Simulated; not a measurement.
Kinetic energies: the exact non-interacting value of the Kohn-Sham orbitals and orbital-free approximations, in hartree. Species: Ra [Rn] 7s2; Te+ [Kr] 4d10 5s2 5p3; Zn18+ [Ne] 3s2. All-electron calculation, non-relativistic Kohn-Sham, exchange-only B88, spin-polarised, spherical densities, point nucleus. Program: a radial shooting solver on a logarithmic mesh with Libxc functionals. Every spin shell is full or empty, so the densities are truly spherical. Functionals are evaluated on that one density, not self-consistently.

functional           Ra      Te+    Zn18+
exact           23094.3  6611.49  1604.56
Thomas-Fermi      22064   6265.4   1496.3
von Weizsacker   7916.3   2712.3   901.79
TF + vW           29980   8977.7   2398.1
TF + vW/9         22944   6566.8   1596.5
TF + vW/5         23647   6807.9   1676.7
LC94              23103   6615.9   1607.9
APBEK             23108   6619.3   1609.5
revAPBEK          23138   6630.8   1614.6
Perdew 92         22945   6567.4   1596.7
Pearson           22911   6551.5   1583.2
LKT               26642   7860.8   2053.0
PG1               25857   7592.3   1966.3
DePristo-Kress    23051   6604.9   1606.3
Ernzerhof         22989   6584.7   1605.7

Timing: 3 timed runs behind this needed 0.1 to 0.29 s of wall time each, on one thread (processor not recorded).
